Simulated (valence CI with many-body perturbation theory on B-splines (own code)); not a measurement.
Mc84+: calculated level list

Level of theory: configuration interaction combined with many-body perturbation theory (CI+MBPT): three valence electrons over a frozen Dirac-Fock core [Ar] 3d10, a basis of 11 s, 11 p, 9 d, 7 f, 5 g, 2 h, 1 i functions for each j, with the one-electron correlation potential Σ1, the two-electron term Σ2, the three-electron term Σ3, Breit, model QED; selected CI, second order for the rest (own B-spline code, finite nucleus).

The last digits are not significant, and no measured levels were compared; by estimate large intervals hold to a few tenths of a per cent, small ones and those within an open d or f shell to about a per cent. The start configuration was taken from a lighter ion of the sequence.

Levels 1 to 45 of 68, with energies above the lowest level, (4s^2 4p1/2) J=1/2. "Leading %" is the weight of the configuration and term that name the level; weights of strongly mixed levels are sums over their largest components and can fall short. In the jj column 3d3/2^4 stands for four electrons in 3d with j = 3/2.

```csv
No.,Configuration,Term,J,E (eV),Leading %,Second component,g,Leading jj
1,4s2 4p,2P°,1/2,0.0,100,,0.641,4s^2 4p1/2 (100 %)
2,4s 4p2,4P,1/2,217.9,47,33 % 4s 4p2 2S,2.011,4s 4p1/2^2 (100 %)
3,4s2 4p,2P°,3/2,1133.0,100,,1.318,4s^2 4p3/2 (100 %)
4,4s 4p2,4P,3/2,1323.0,86,11 % 4s 4p2 2D,1.603,4s 4p1/2 4p3/2 (100 %)
5,4s 4p2,2D,5/2,1339.9,65,34 % 4s 4p2 4P,1.319,4s 4p1/2 4p3/2 (100 %)
6,4s 4p2,2D,3/2,1359.8,54,39 % 4s 4p2 2P,1.020,4s 4p1/2 4p3/2 (96 %)
7,4s 4p2,2P,1/2,1363.0,68,32 % 4s 4p2 4P,1.307,4s 4p1/2 4p3/2 (100 %)
8,4s2 4d,2D,3/2,1454.0,95,,0.793,4s^2 4d3/2 (95 %)
9,4p3,2P°,3/2,1577.2,47,26 % 4p3 2D°,1.303,4p1/2^2 4p3/2 (94 %)
10,4s 4p 4d,4F°,3/2,1627.6,75,19 % 4s 4p 4d 2D°,0.514,4s 4p1/2 4d3/2 (98 %)
11,4s 4p 4d,2F°,5/2,1644.4,37,37 % 4s 4p 4d 4F°,1.002,4s 4p1/2 4d3/2 (100 %)
12,4s2 4d,2D,5/2,1647.7,99,,1.186,4s^2 4d5/2 (99 %)
13,4s 4p 4d,4D°,1/2,1668.5,52,42 % 4s 4p 4d 2P°,0.425,4s 4p1/2 4d3/2 (100 %)
14,4s 4p 4d,2P°,3/2,1673.8,33,26 % 4s 4p 4d 4D°,1.221,4s 4p1/2 4d3/2 (96 %)
15,4s 4p 4d,4P°,5/2,1839.3,38,32 % 4s 4p 4d 4D°,1.346,4s 4p1/2 4d5/2 (100 %)
16,4s 4p 4d,2F°,7/2,1853.3,42,36 % 4s 4p 4d 4F°,1.223,4s 4p1/2 4d5/2 (99 %)
17,4s 4p 4d,2F°,5/2,1863.7,50,24 % 4s 4p 4d 2D°,1.034,4s 4p1/2 4d5/2 (99 %)
18,4s 4p 4d,2P°,3/2,1866.2,40,30 % 4s 4p 4d 2D°,1.122,4s 4p1/2 4d5/2 (99 %)
19,4p2 4d,2D,3/2,1876.3,43,32 % 4p2 4d 4F,0.780,4p1/2^2 4d3/2 (99 %)
20,4s2 4f,2F°,5/2,1965.1,99,,0.844,4s^2 4f5/2 (99 %)
21,4s2 4f,2F°,7/2,2029.7,99,,1.130,4s^2 4f7/2 (99 %)
22,4p2 4d,2D,5/2,2085.9,37,18 % 4p2 4d 4D,1.183,4p1/2^2 4d5/2 (97 %)
23,4s 4p 4f,4G,5/2,2153.6,67,11 % 4s 4p 4f 2F,0.692,4s 4p1/2 4f5/2 (99 %)
24,4s 4p 4f,2G,7/2,2168.5,37,36 % 4s 4p 4f 4G,0.984,4s 4p1/2 4f5/2 (99 %)
25,4s 4p 4f,2D,5/2,2177.4,31,25 % 4s 4p 4f 2F,1.057,4s 4p1/2 4f5/2 (99 %)
26,4s 4p 4f,4F,3/2,2178.0,46,42 % 4s 4p 4f 2D,0.650,4s 4p1/2 4f5/2 (100 %)
27,4s 4p 4f,4D,7/2,2222.0,39,28 % 4s 4p 4f 4F,1.219,4s 4p1/2 4f7/2 (100 %)
28,4s 4p 4f,2G,9/2,2236.9,42,32 % 4s 4p 4f 4G,1.172,4s 4p1/2 4f7/2 (100 %)
29,4s 4p 4f,2G,7/2,2241.5,43,28 % 4s 4p 4f 2F,1.046,4s 4p1/2 4f7/2 (99 %)
30,4s 4p 4f,2D,5/2,2244.4,42,29 % 4s 4p 4f 2F,1.067,4s 4p1/2 4f7/2 (97 %)
31,4p2 4f,2F°,5/2,2399.5,42,29 % 4p2 4f 4G°,0.842,4p1/2^2 4f5/2 (100 %)
32,4s 4p2,4P,5/2,2464.8,65,35 % 4s 4p2 2D,1.445,4s 4p3/2^2 (100 %)
33,4p2 4f,2F°,7/2,2468.3,38,17 % 4p2 4f 4F°,1.130,4p1/2^2 4f7/2 (100 %)
34,4s 4p2,2S,1/2,2495.3,67,21 % 4s 4p2 4P,1.962,4s 4p3/2^2 (100 %)
35,4s 4p2,2P,3/2,2500.1,57,32 % 4s 4p2 2D,1.187,4s 4p3/2^2 (100 %)
36,4p3,4S°,3/2,2700.5,54,44 % 4p3 2D°,1.447,4p1/2 4p3/2^2 (98 %)
37,4p3,2D°,5/2,2703.0,93,,1.179,4p1/2 4p3/2^2 (93 %)
38,4p3,2P°,1/2,2718.2,95,,0.650,4p1/2 4p3/2^2 (95 %)
39,4s 4p 4d,4D°,3/2,2777.1,45,33 % 4s 4p 4d 4P°,1.256,4s 4p3/2 4d3/2 (100 %)
40,4s 4p 4d,4P°,1/2,2777.8,82,16 % 4s 4p 4d 4D°,2.177,4s 4p3/2 4d3/2 (100 %)
41,4s 4p 4d,4D°,5/2,2778.6,42,25 % 4s 4p 4d 4F°,1.210,4s 4p3/2 4d3/2 (96 %)
42,4s 4p 4d,2F°,7/2,2785.9,47,42 % 4s 4p 4d 4F°,1.198,4s 4p3/2 4d3/2 (99 %)
43,4s 4p 4d,2D°,3/2,2808.0,58,17 % 4s 4p 4d 4P°,0.982,4s 4p3/2 4d3/2 (98 %)
44,4s 4p 4d,2F°,5/2,2813.8,63,16 % 4s 4p 4d 2D°,0.953,4s 4p3/2 4d3/2 (97 %)
45,4s 4p 4d,2P°,1/2,2817.4,69,23 % 4s 4p 4d 4D°,0.580,4s 4p3/2 4d3/2 (96 %)
```

The ionisation energy to 4s2 1S_0 of the next ion comes out as 8428.4 eV. All 68 levels together are meant to be complete up to 3219.2 eV.

Timing: the calculation behind this took 5.2 min of wall time on one thread of AMD EPYC 7R43 (Zen 3). The host was shared, so the time is rough.
